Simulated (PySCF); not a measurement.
Intended: C2H4O, charge +1, doublet, geometry from GFN2-xTB (a state made from the parent by changing its charge; the spin is typed, not shown lowest), TPSS/6-31G run with PySCF.

Here is a job for PySCF.
```python
from pyscf import gto, scf, dft

mol = gto.M(
    atom='''
C    -1.15110943    0.23921270   -0.18584482
C     0.27800061    0.18659637    0.16156808
O     1.16241718   -0.56293377    0.03566723
H    -1.35593587    1.07880166   -0.85921272
H    -1.77067800    0.39313300    0.70392760
H    -1.41843955   -0.70964302   -0.67282183
H     0.48436890    1.18632399    0.68842963
''',
    basis='6-31g',
    charge=1,
    spin=1,
    verbose=4,
)

mf = dft.UKS(mol)
mf.xc = 'tpss,lyp'
mf.kernel()
```

It wrote (shortened):

```
PySCF version 2.14.0

[INPUT] verbose = 4
[INPUT] num. atoms = 7
[INPUT] num. electrons = 23
[INPUT] charge = 1
[INPUT] spin (= nelec alpha-beta = 2S) = 1
[INPUT] symmetry False subgroup None
[INPUT] Mole.unit = angstrom
[INPUT] Symbol           X                Y                Z      unit          X                Y                Z       unit  Magmom
[INPUT]  1 C     -1.151109430000   0.239212700000  -0.185844820000 AA   -2.175281562104   0.452046488518  -0.351195811469 Bohr   0.0
[INPUT]  2 C      0.278000610000   0.186596370000   0.161568080000 AA    0.525345015362   0.352616035138   0.305319421672 Bohr   0.0
[INPUT]  3 O      1.162417180000  -0.562933770000   0.035667230000 AA    2.196650112689  -1.063790651569   0.067401296322 Bohr   0.0
[INPUT]  4 H     -1.355935870000   1.078801660000  -0.859212720000 AA   -2.562347436774   2.038639680126  -1.623676723543 Bohr   0.0
[INPUT]  5 H     -1.770678000000   0.393133000000   0.703927600000 AA   -3.346096474793   0.742913700529   1.330230375522 Bohr   0.0
[INPUT]  6 H     -1.418439550000  -0.709643020000  -0.672821830000 AA   -2.680462273751  -1.341030954009  -1.271448989329 Bohr   0.0
[INPUT]  7 H      0.484368900000   1.186323990000   0.688429630000 AA    0.915324564257   2.241827436101   1.300943456736 Bohr   0.0

nuclear repulsion = 70.4437745229085
number of shells = 23
number of NR pGTOs = 82
number of NR cGTOs = 35
basis = 6-31g
ecp = {}

******** <class 'pyscf.dft.uks.UKS'> ********
method = UKS
initial guess = minao
damping factor = 0
level_shift factor = 0
DIIS = <class 'pyscf.scf.diis.CDIIS'>
diis_start_cycle = 1
diis_space = 8
diis_damp = 0
SCF conv_tol = 1e-09
SCF conv_tol_grad = None
SCF max_cycles = 50
direct_scf = True
direct_scf_tol = 1e-13
number electrons alpha = 12  beta = 11
XC library pyscf.dft.libxc version 7.1.2
    S. Lehtola, C. Steigemann, M. J. T. Oliveira, and M. A. L. Marques,  SoftwareX 7, 1–5 (2018)
XC functionals = tpss,lyp
    J. Tao, J. P. Perdew, V. N. Staroverov, and G. E. Scuseria,  Phys. Rev. Lett. 91, 146401 (2003)
    J. P. Perdew, J. Tao, V. N. Staroverov, and G. E. Scuseria,  J. Chem. Phys. 120, 6898 (2004)
    C. Lee, W. Yang, and R. G. Parr,  Phys. Rev. B 37, 785 (1988)
    B. Miehlich, A. Savin, H. Stoll, and H. Preuss,  Chem. Phys. Lett. 157, 200 (1989)
radial grids:
    Treutler-Ahlrichs [JCP 102, 346 (1995); DOI:10.1063/1.469408] (M4) radial grids

becke partition: Becke, JCP 88, 2547 (1988); DOI:10.1063/1.454033
pruning grids: <function nwchem_prune>
grids dens level: 3
symmetrized grids: False
atomic radii adjust function: <function treutler_atomic_radii_adjust>
small_rho_cutoff = 0
Set gradient conv threshold to 3.16228e-05
tot grids = 81552
init E= -154.067111584276

cycle= 1 E= -153.352938084841  delta_E= 0.714  |g|= 0.449  |ddm|= 1.73
cycle= 2 E= -152.668992372409  delta_E= 0.684  |g|= 1.32  |ddm|= 1.25
cycle= 3 E= -153.437493324869  delta_E= -0.769  |g|= 0.152  |ddm|= 1.01
cycle= 4 E= -153.449090362502  delta_E= -0.0116  |g|= 0.0732  |ddm|= 0.217
cycle= 5 E= -153.45168891546  delta_E= -0.0026  |g|= 0.0126  |ddm|= 0.058
cycle= 6 E= -153.451773924902  delta_E= -8.5e-05  |g|= 0.00375  |ddm|= 0.0146
cycle= 7 E= -153.451782351814  delta_E= -8.43e-06  |g|= 0.00107  |ddm|= 0.00528
cycle= 8 E= -153.451783223871  delta_E= -8.72e-07  |g|= 0.000321  |ddm|= 0.00162
cycle= 9 E= -153.451783319524  delta_E= -9.57e-08  |g|= 9.55e-05  |ddm|= 0.000555
cycle= 10 E= -153.451783325577  delta_E= -6.05e-09  |g|= 2.14e-05  |ddm|= 0.000145
cycle= 11 E= -153.451783325953  delta_E= -3.76e-10  |g|= 2.26e-06  |ddm|= 3.7e-05
Extra cycle  E= -153.451783325958  delta_E= -4.72e-12  |g|= 1.97e-06  |ddm|= 4.33e-06
converged SCF energy = -153.451783325958  <S^2> = 0.75555484  2S+1 = 2.0055472
```

Question: Find the mistake and give the fix.

Answer: The correlation part of another functional was typed. The run ends without an error, but with the wrong result: -153.45178 Eh against -153.43256 Eh for the correct input (-12.06 kcal/mol). Signs: functional in use tpss,lyp in place of tpss. Mend: 'tpss'.
```diff
 mf = dft.UKS(mol)
-mf.xc = 'tpss,lyp'
+mf.xc = 'tpss'
 mf.kernel()
```
